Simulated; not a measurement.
Trial structure: [ZrBr3]+ (intended: SMILES [Br][Zr+]([Br])[Br]), all coordinates scaled by 1.25.

```xyz
4

Zr    -0.4642     0.4813     0.9535
Br    -1.9711    -1.7749    -0.5454
Br     0.1540     2.2321    -1.5259
Br     2.2814    -0.9385     1.1178
```
Charge +1, spin multiplicity 1.

Method: PBE0-D3(BJ)/def2-TZVP with def2 ECPs, restricted.

After 8 energy evaluations the energy has fallen by 144.8 kcal/mol and the intended bonds are there. The end point (C3v): minimum.

Final geometry:
Distances (Å): Zr1–Br2 2.403, Zr1–Br3 2.403, Zr1–Br4 2.403; angles (°): Br2–Zr1–Br3 108.8, Br2–Zr1–Br4 108.8, Br3–Zr1–Br4 108.8.

Bonds are judged by distance (1.2 times the sum of covalent radii, 1.32 for bridging hydrogen, 1.5 where pieces are held stiffly; atoms across a flat four-ring of two O, N, S or halogen bridges, and doubly bridged s-block atoms, are not joined).

The first relaxation and Hessian took about 7 core-minutes (a rough figure).
